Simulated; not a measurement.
All-electron atom: the plutonium ion Pu2+ in [Hg] 5f6 6p5 6d1 (not the ground configuration).

Calculated with a radial shooting solver on a logarithmic mesh with Libxc functionals: Dirac Kohn-Sham, LDA (Slater exchange, Perdew-Wang correlation), spin-unpolarised, spherical densities, point nucleus; open shells fill j = l - 1/2 first.

Energy parts (Ry):
| part | energy |
|---|---|
| total | -59351.9227 |
| kinetic | 73734.1493 |
| electron-nucleus | -154103.8990 |
| Hartree | 21984.2310 |
| exchange-correlation | -966.4041 |

Orbitals (lengths in bohr, moments of r in powers of bohr; r(90%) holds 90 % of the orbital's charge):
| orbital | occ. | eigenvalue (Ry) | <r^2> | r(90%) |
|---|---|---|---|---|
| 1s1/2 | 2 | -8968.931 | 0.0002459 | 0.0245 |
| 2s1/2 | 2 | -1689.588 | 0.003612 | 0.0866 |
| 2p1/2 | 2 | -1630.288 | 0.002478 | 0.0749 |
| 2p3/2 | 4 | -1317.131 | 0.003641 | 0.0889 |
| 3s1/2 | 2 | -430.1009 | 0.02339 | 0.211 |
| 3p1/2 | 2 | -403.1780 | 0.02097 | 0.203 |
| 3p3/2 | 4 | -330.6157 | 0.02707 | 0.229 |
| 3d3/2 | 4 | -288.3772 | 0.02025 | 0.204 |
| 3d5/2 | 6 | -273.8341 | 0.02187 | 0.211 |
| 4s1/2 | 2 | -111.5964 | 0.1080 | 0.443 |
| 4p1/2 | 2 | -99.40856 | 0.1075 | 0.445 |
| 4p3/2 | 4 | -80.26526 | 0.1346 | 0.497 |
| 4d3/2 | 4 | -60.97748 | 0.1332 | 0.504 |
| 4d5/2 | 6 | -57.48336 | 0.1417 | 0.519 |
| 4f5/2 | 6 | -32.07927 | 0.1336 | 0.523 |
| 4f7/2 | 8 | -31.15159 | 0.1377 | 0.531 |
| 5s1/2 | 2 | -25.76862 | 0.4575 | 0.903 |
| 5p1/2 | 2 | -20.95471 | 0.4949 | 0.945 |
| 5p3/2 | 4 | -16.27951 | 0.6216 | 1.06 |
| 5d3/2 | 4 | -9.26344 | 0.7808 | 1.21 |
| 5d5/2 | 6 | -8.57082 | 0.8355 | 1.25 |
| 6s1/2 | 2 | -4.71425 | 2.236 | 2.01 |
| 6p1/2 | 2 | -3.32083 | 2.808 | 2.28 |
| 6p3/2 | 3 | -2.57217 | 3.739 | 2.63 |
| 5f5/2 | 6 | -1.28757 | 2.249 | 2.20 |
| 5f7/2 | 0 | -1.21039 | 2.407 | 2.28 |
| 7s1/2 | 0 | -1.13982 | 12.90 | 4.83 |
| 6d3/2 | 1 | -1.08741 | 7.985 | 3.96 |
| 6d5/2 | 0 | -1.03427 | 8.659 | 4.12 |
| 7p1/2 | 0 | -0.83989 | 17.87 | 5.71 |
| 7p3/2 | 0 | -0.72896 | 22.43 | 6.38 |

The highest occupied level is 6d3/2 at -14.795 eV. The configuration is held as typed, so some empty levels lie below it. The density falls to 0.001 e/bohr^3 at r = 4.00 bohr. Summed over all electrons, <r^2> = 60.00 bohr^2, which gives a Langevin (diamagnetic) susceptibility term of -47.5 x 10^-6 cm^3/mol.

Run on one thread of a shared host, so times are rough (Arm Neoverse N1): 0.33 s of CPU time, 0.33 s wall, 16 iterations on 2626 mesh points.
